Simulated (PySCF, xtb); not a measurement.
## Relative energy of two isomers of C2H3B2F

Structure a is `CB=C=BF`, a singlet and structure b is `FB1BC=C1`, a singlet. Both are isolated molecules in the gas phase, relaxed with B3LYP-D3(BJ)/def2-SVP.

Energies in hartree; the thermal terms are from B3LYP-D3(BJ)/def2-SVP harmonic frequencies (ideal gas, rigid rotor, one conformer each, 298.15 K, 1 atm) and include the zero-point energy:

```
                              a           b
E, CCSD(T)/def2-SVP  −226.760165  −226.755827
    E, MP2/def2-SVP  −226.708181  −226.700530
  E, MP2/def2-TZVPP  −227.122777  −227.111384
  zero-point energy     0.050930     0.050030
       H(298 K) − E     0.057702     0.055749
       G(298 K) − E     0.023609     0.022578
```

**Question.** Correct the CCSD(T) difference for the basis set by the MP2 change, then work out ΔE, ΔE₀, ΔH and ΔG for a → b in kJ/mol (1 Eh = 2625.50 kJ/mol) and the equilibrium ratio [b]/[a].

**Answer.** 1. Differences b − a: CCSD(T) +0.004338, MP2 in the small set +0.007651, MP2 in the large set +0.011393 Eh.
2. ΔE = +0.004338 + (+0.011393 − (+0.007651)) = +0.008080 Eh = +21.21 kJ/mol.
3. ΔE₀ = ΔE + ΔZPE = +0.008080 + (−0.000900) Eh = +18.85 kJ/mol.
4. ΔH = ΔE + (−0.001953) Eh = +16.09 kJ/mol.
5. ΔG = ΔE + (−0.001031) Eh = +18.51 kJ/mol, so ΔS = (ΔH − ΔG)/T = −8.1 J/(mol K).
6. kT = 0.9442 mEh, so K = [b]/[a] = exp(−ΔG/kT) = exp(−7.47) ≈ 5.7 × 10^−4.

Structure a is favoured at this temperature. An error of 4 kJ/mol in ΔG would change K by a factor of 5. HF/STO-3G gave ΔE the other sign. Mirror images and further conformers aren't counted.

As drawn, b has 1 B–B, 1 C–B, 1 C=C, 1 B–H in place of 2 C=B, 1 C–H. Structure a has no ring, b a 4-membered ring.

Other levels gave ΔE = +29.1 (GFN2-xTB); −58.3 (HF/STO-3G, GFN2-xTB geometries); +34.8 (r2SCAN-D4/def2-SVP, GFN2-xTB geometries); +30.8 (B3LYP-D3(BJ)/def2-SVP); +4.7 (HF/def2-SVP); +20.1 (MP2/def2-SVP); +11.4 (CCSD(T)/def2-SVP) kJ/mol. The correlated steps freeze 5 core orbitals. Programs: PySCF 2.14.0, xtb 6.7.1.

Wall time of the runs with 8 atoms in the input: PySCF (12 runs), 0.66 s to 1.8 min each. They ran on 2 threads of Arm Neoverse V1. Each time covers all that its run computed. The hosts were shared with other jobs.
